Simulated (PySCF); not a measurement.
These 2 structures share the formula C5H12BN. Method: PySCF, PBE0-D3(BJ)/def2-SVP geometry optimisation, gas phase. One conformer each; no zero-point energy, no entropy. No frequencies were run at this level. Point groups hold within 0.08 Å.

Question: Order them by energy at this level, lowest first, and give relative energies in kcal/mol.
A. `[NH2:1][BH:2][CH:3]1[CH2:4][CH2:5][CH2:6][CH2:7]1` with N1–B2–C3–C4 122°, B2–C3–C4–C5 164°, C3–C4–C5–C6 -32°, C4–C5–C6–C7 9°, C5–C6–C7–C3 17°
B. B(CNMe)Me3, `C[N+]#[C-]->B(C)(C)C`

Answer: A (0.0), B (47.5).

```tsv
SMILES	E (Eh)	E rel (kcal/mol)	dipole (D)	point group	A, B, C (MHz)
NBC1CCCC1	-276.88384	0.0	1.92	near Cs	5935, 1535, 1340
C[N+]#[C-]->B(C)(C)C	-276.80820	47.5	6.40	C3v	3824, 1315, 1314
```

How do the relative energies change in single points at PBE0/pcSseg-1 (no added dispersion term) on the same geometries?

| SMILES | PBE0-D3(BJ)/def2-SVP (kcal/mol) | PBE0/pcSseg-1 (kcal/mol) | shift |
| --- | --- | --- | --- |
| NBC1CCCC1 | 0.0 | 0.0 | 0.0 |
| C[N+]#[C-]->B(C)(C)C | 47.5 | 44.2 | -3.3 |

Each column counts from its own lowest isomer. The order is unchanged; the largest shift is 3.3 kcal/mol.

Wall time of the runs with 19 atoms in the input: PBE0/pcSseg-1 NMR shielding (2 runs), 19 to 32 s each; PBE0-D3(BJ)/def2-SVP geometry optimisation (2 runs), 78 to 90 s each. They ran on one thread of Arm Neoverse V1 (where recorded). Each time covers all that its run computed. Some hosts were shared with other jobs, which can slow a run.
